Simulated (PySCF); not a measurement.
A PySCF script (with the pyscf-properties extension) for the NMR shieldings of `C=C[C@@H]1C[C@H]2C[C@@H]12`, C₇H₁₀, on a GFN2-xTB geometry:

```python
import basis_set_exchange as bse
import numpy as np
from pyscf import gto, dft
from pyscf.prop import nmr

atoms = """
C     2.779189   -0.387575   -0.300389
C     1.509762   -0.328986   -0.659357
C     0.385201   -0.052445    0.274225
C    -0.762218   -1.097058    0.195182
C    -1.707286   -0.008114   -0.289780
C    -1.755116    1.092398    0.723198
C    -0.600276    1.010159   -0.224200
H     3.565896   -0.593819   -1.005845
H     3.085121   -0.231266    0.721440
H     1.223974   -0.485144   -1.691950
H     0.767728    0.130130    1.281774
H    -0.570520   -1.867041   -0.549371
H    -1.035681   -1.571172    1.137750
H    -2.477109   -0.149959   -1.030531
H    -2.468339    1.883472    0.544137
H    -1.606113    0.864405    1.769070
H    -0.341212    1.804045   -0.905264
"""
names = dict.fromkeys(["C", "H"], "pcSseg-1")
basis = {el: gto.basis.parse(bse.get_basis(n, elements=[el], fmt="nwchem")) for el, n in names.items()}
mol = gto.M(atom=atoms, basis=basis, charge=0, verbose=0)
mf = dft.RKS(mol, xc="PBE0")
mf.grids.level = 2
mf.grids.alignment = dft.numint.BLKSIZE   # the property module wants whole blocks of grid points
mf.conv_tol = 1e-9
mf.kernel()

calc = nmr.RKS(mf)   # GIAO
C = mf.mo_coeff
Co = C[:, mf.mo_occ > 0]
resp = mf.gen_response(singlet=True, hermi=2)
def vind(x):   # induced exchange potential for any number of trial vectors
    d = np.einsum("pi,xij,qj->xpq", C, 2 * x.reshape(-1, C.shape[1], Co.shape[1]), Co, optimize=True)
    return np.einsum("xpq,pi,qj->xij", resp(d - d.transpose(0, 2, 1)), C, Co, optimize=True).ravel()
mo1, _ = nmr.rhf.solve_mo1(calc, with_cphf=vind)
sigma = calc.kernel(mo1)
for i, s in enumerate(sigma):   # ppm
    w = np.linalg.eigvalsh((s + s.T) / 2)
    print("%2d %-2s iso %8.1f  s11 %8.1f  s22 %8.1f  s33 %8.1f" % (i, mol.atom_pure_symbol(i), w.mean(), *w))
```

**Question.** What are the results?

**Answer.** 
```
 0 C  iso     67.0  s11    -43.5  s22     86.4  s33    158.2
 1 C  iso     34.8  s11    -89.3  s22     47.0  s33    146.6
 2 C  iso    140.9  s11    122.2  s22    143.4  s33    157.0
 3 C  iso    153.6  s11    142.4  s22    153.9  s33    164.4
 4 C  iso    173.0  s11    146.4  s22    154.7  s33    218.0
 5 C  iso    169.7  s11    149.3  s22    151.1  s33    208.8
 6 C  iso    165.8  s11    136.9  s22    145.5  s33    214.9
 7 H  iso     26.5  s11     23.5  s22     25.3  s33     30.7
 8 H  iso     26.4  s11     23.0  s22     25.4  s33     30.9
 9 H  iso     25.4  s11     22.2  s22     24.5  s33     29.4
10 H  iso     29.6  s11     25.0  s22     28.6  s33     35.2
11 H  iso     30.0  s11     26.7  s22     28.1  s33     35.2
12 H  iso     30.0  s11     26.4  s22     27.1  s33     36.6
13 H  iso     30.2  s11     24.0  s22     26.7  s33     39.9
14 H  iso     30.9  s11     25.2  s22     26.9  s33     40.7
15 H  iso     31.4  s11     25.4  s22     29.6  s33     39.2
16 H  iso     30.2  s11     24.5  s22     27.2  s33     39.0
```

These numbers come from an equivalent density-fitted implementation of the same equations, which agrees with the script to about 0.01 ppm for H and up to a few tenths of a ppm for heavy atoms, so last digits may differ.

Size and cost of the density-fitted run: 169 basis functions, 18 s wall time on 1 thread of an Arm Neoverse V2, shared host.
